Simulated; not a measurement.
Results of a calculation; reference values are marked as such.
All-electron atom: U XXII in [Xe] 4f14 5d3.

Code: a radial shooting solver on a logarithmic mesh with Libxc functionals. Model: non-relativistic Kohn-Sham, LDA (Slater exchange, Perdew-Wang correlation), spin-unpolarised, spherical densities, point nucleus; relativity is left out, which matters for an element this heavy.

Energy parts (hartree):
| part | energy |
|---|---|
| total | -25502.5791 |
| kinetic | 25496.3248 |
| electron-nucleus | -59282.4374 |
| Hartree | 8690.0826 |
| exchange-correlation | -406.5492 |

Orbitals (lengths in bohr, moments of r in powers of bohr; <r^-3> diverges for s and p1/2; r(90%) holds 90 % of the orbital's charge):
orbital,occ.,eigenvalue (hartree),r(90%),<r>,<r^-3>,<1/r>
1s,2,-3706.688,0.0292,0.01644,-,91.40
2s,2,-657.0493,0.105,0.06881,-,21.67
2p,6,-636.4060,0.0935,0.05801,28130,21.73
3s,2,-178.0952,0.249,0.1713,-,8.536
3p,6,-167.9770,0.241,0.1624,6372,8.503
3d,10,-149.0371,0.217,0.1407,1160,8.456
4s,2,-57.07791,0.518,0.3645,-,3.878
4p,6,-52.40429,0.523,0.3636,1659,3.805
4d,10,-43.68339,0.529,0.3590,277.9,3.660
4f,14,-31.60810,0.529,0.3438,71.86,3.433
5s,2,-24.12772,0.998,0.7155,-,1.909
5p,6,-22.19918,1.03,0.7354,467.1,1.841
5d,3,-18.73817,1.11,0.7795,72.19,1.704

The highest occupied level is 5d at -509.89 eV. The electron density at the nucleus is 5.613e+05 e/bohr^3. The density falls to 0.001 e/bohr^3 at r = 1.74 bohr. Summed over all electrons, <r^2> = 11.91 bohr^2, which gives a Langevin (diamagnetic) susceptibility term of -9.44 x 10^-6 cm^3/mol.

The calculation behind this took 0.13 s of wall time on one thread (processor not recorded).
